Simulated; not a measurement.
Program: an electronic-structure code.

Input file:

```yaml
crystal:
  periodic: [false, false, false]
  atoms:
    - { symbol: C, position_ang: [-0.711003, 1.213913, 0.64831] }
    - { symbol: C, position_ang: [0.593429, 0.447432, 1.074035] }
    - { symbol: Si, position_ang: [0.610207, -1.311951, 0.355176] }
    - { symbol: P, position_ang: [0.142067, -1.305286, -1.886209] }
    - { symbol: O, position_ang: [-0.487885, 0.361546, -2.095895] }
    - { symbol: H, position_ang: [-0.669679, 2.279866, 0.949846] }
    - { symbol: H, position_ang: [-0.810094, 1.132056, -0.466775] }
    - { symbol: H, position_ang: [-1.604504, 0.757855, 1.119279] }
    - { symbol: H, position_ang: [1.474548, 1.005252, 0.695224] }
    - { symbol: H, position_ang: [0.68821, 0.421336, 2.179509] }
    - { symbol: H, position_ang: [1.928734, -1.901766, 0.554689] }
    - { symbol: H, position_ang: [-0.341766, -2.146779, 1.078557] }
    - { symbol: H, position_ang: [-1.175624, -1.819957, -1.67631] }
    - { symbol: H, position_ang: [0.35036, 0.837384, -2.500638] }
magnetization:
  spin_polarized: true
  initial_magnetization: 1
basis:
  gaussian: { orbitals: STO-3G }
hamiltonian:
  xc: blyp
  dispersion: d4
md:
  timestep: 0.5
  n_steps: 25
  ensemble: nve
  temperature: 1000.0
  initial_velocities: maxwell_boltzmann
  seed: 630928
  masses: [{ species: H, mass: 2.014 }]
```

Run as:

```bash
$ dft run input.yaml --threads 1 --pin off --max-ram 2048MiB --backend cpu --events-out ev --progress --plain --runs-dir out
```

Q: Does this input run?

A: The input was rejected before any iteration.

```
Error: a molecule whose nuclei and cores have a total charge of 58 cannot have a net charge of 0 together with 1 unpaired electrons
```

The BLYP-D4/STO-3G dynamics run behind this (14 atoms in its input) lasted 0.04 s of wall time on one thread of Intel Xeon Platinum 8488C (Sapphire Rapids). The host was shared, and the program was a development build.
